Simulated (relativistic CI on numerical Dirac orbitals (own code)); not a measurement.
## One change at a time: Ac¹²⁺

Base calculation: Dirac-Coulomb-Breit CI, separate exchange-only KLI orbitals for each configuration, model QED (radiative potential, 1s self-energy scaled to tabulated hydrogen-like ionisation energies), unscaled Slater integrals.

Configurations in the expansion (outside the closed core [Kr] 4d10 4f14): 5s²5p⁶5d⁹, 5s²5p⁶5d⁸5f, 5s²5p⁶5d⁸6s, 5s²5p⁵5d¹⁰, 5s²5p⁶5d⁸6p, 5s²5p⁶5d⁸5g, 5s²5p⁶5d⁷6s6p, 5s5p⁶5d¹⁰, 5s²5p⁶5d⁷5f6s, 5s²5p⁵5d⁹5f, 5s²5p⁶5d⁸6d, 5s²5p⁶5d⁸7s, 5s²5p⁶5d⁸7p, 5s²5p⁵5d⁹5g, 5s²5p⁶5d⁷6s², 5s²5p⁶5d⁶5f6s², 5s²5p⁶5d⁶6s²6p, 5s²5p⁶5d⁶5g6s². Double excitations out of closed p, d and f shells are left out; levels of such configurations are missing from the list, as are those of other unlisted configurations, and high levels can miss mixing partners.

Variants: (1) valence Slater integrals scaled by 0.9; (2) only the first 3 configurations; (3) one mean potential for all configurations. Shifts of the energy above 5s²5p⁶5d⁹ ²D5/2, in cm⁻¹, for the lowest level and the first level of each name with at least 55 % of one term (blank where a level changes its place among those of its configuration and J or its character, or is not in the variant):

```tsv
Level	Base	Δ(1)	Δ(2)	Δ(3)
5s²5p⁶5d⁹ ²D5/2	0	0	0	0
5s²5p⁶5d⁹ ²D3/2	53491	-203	-806	-136
5s²5p⁶5d⁸6s ⁴F9/2	470822	+417	-7215	-1157
5s²5p⁶5d⁸6s ⁴P1/2	518016	-3652	-6744	-1194
5s²5p⁶5d⁸6s ⁴F7/2	525254	+8	-7063	-967
5s²5p⁶5d⁸6s ⁴F5/2	525526	+191	-7089	-981
5s²5p⁶5d⁸6s ⁴P3/2	538877	-1068	-6912	-1020
5s²5p⁶5d⁸6s ²P3/2	548446	-2037	-6555	-970
5s²5p⁶5d⁸6s ²G9/2	551002	-2562	-6849	-1029
5s²5p⁶5d⁸6s ²G7/2	552760	-2642	-6727	-1013
5s²5p⁶5d⁸6s ²P1/2	554199	-2857	-6370	-968
5s²5p⁶5d⁸6s ²S1/2	630511	-5559	-6628	-940
5s²5p⁶5d⁸6p ⁴G°7/2	684606	+1680		-578
5s²5p⁶5d⁸6p ⁴P°1/2	700800	+315		-712
5s²5p⁶5d⁸6p ²H°9/2	708767	-745		-703
5s²5p⁶5d⁸6p ⁴G°11/2	727971	+1205		-563
5s²5p⁶5d⁸5f ⁴F°9/2	728774	+2321	-5437	-1296
5s²5p⁶5d⁸5f ⁴I°15/2	734280	+1931	-5945	-1466
5s²5p⁶5d⁸5f ⁴H°13/2	741117	+1240	-6116	-1465
```

At this charge transitions that keep the count of f electrons are usually good to a few per cent. Terms inside the open d or f shell come out 10 to 20 % too wide with unscaled integrals. Levels and lines within the n = 5 or 6 shells can be off by up to 10 % or somewhat more, and those that change n by about 2 %, since core polarisation is missing. Levels that differ in their count of f electrons can be misplaced by several ten thousand cm⁻¹, since the correlation energy of f electrons is missing or only estimated; rates across such gaps can be off by orders of magnitude.

Ionisation energy from one configuration of each of the two ions, the ground ones as tabulated or assumed: base 255.109 eV; valence Slater integrals scaled by 0.9 255.254 eV. The NIST ASD value (theoretical) is 255 ± 3 eV.

LS names give the leading component of a level, which can be under half, so a name can repeat, a term be missing and a line seem to break the LS rules.

Time and hardware: 4 timed runs behind this took 0.31 to 2.5 s of wall time each, on one thread of Arm Neoverse V1. The hosts were shared with other jobs.
